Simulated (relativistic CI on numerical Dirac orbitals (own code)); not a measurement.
Fl64+: q coefficients and field-shift factors

Calculated at this level of theory: Dirac-Coulomb-Breit CI, KLI orbitals optimised for each configuration, derivatives by finite differences, unscaled Slater integrals, QED left out (own radial code, finite nucleus).

CI space (outside the closed core [Ar] 3d10 4p6 4d10): 4s2 4f4, 4s2 4f3 5s, 4s2 4f2 5s2, 4s2 4f3 5p, 4s 4f5, 4f4 5s2. Levels of other configurations are missing.

With x = (α/α₀)² − 1 an excitation energy changes as ω = ω₀ + qx; K = 2q/ω₀ is the relative enhancement. Terms are leading LS components, so labels can repeat. The field-shift factor is F = δν/δ⟨r²⟩ for the transition from the lowest level.

Lowest level 4s2 4f4 3H_4.

```
       Level  ω₀ (cm⁻¹)  q (cm⁻¹)        K  F (GHz/fm²)
4s2 4f4 3F_2      65381     -1476  -0.0451         4.23
4s2 4f4 3P_0     211441      7817   0.0739         19.8
4s2 4f4 5I_5     344896    359300     2.08          156
4s2 4f4 5I_4     380333    353800     1.86          157
4s2 4f4 5F_1     398710    359800      1.8          160
4s2 4f4 3K_6     403552    357900     1.77          161
4s2 4f4 3L_7     409299    348900      1.7          159
4s2 4f4 3M_8     412588    342300     1.66          158
4s2 4f4 3G_3     415393    355700     1.71          160
4s2 4f4 5G_2     421211    357000     1.69          161
4s2 4f4 5G_3     430958    359300     1.67          162
4s2 4f4 3P_2     448213    362400     1.62          165
4s2 4f4 3I_5     470582    356000     1.51          166
4s2 4f4 3F_4     509977    355400     1.39          168
4s2 4f4 5D_1     544464    366800     1.35          174
4s2 4f4 3H_6     574251    358400     1.25          176
4s2 4f4 3G_4     577880    375900      1.3          181
4s2 4f4 3H_5     616470    381300     1.24          187
4s2 4f4 3F_3     616494    375000     1.22          184
4s2 4f4 5D_2     619618    380100     1.23          186
4s2 4f4 5I_6     722658    710900     1.97          312
4s2 4f4 5I_7     756590    713200     1.89          316
4s2 4f4 3M_8     768745    707000     1.84          316
```

At this charge energies of transitions that change n are usually good to better than 1 %, and those within a shell (Δn = 0) to a few per cent.
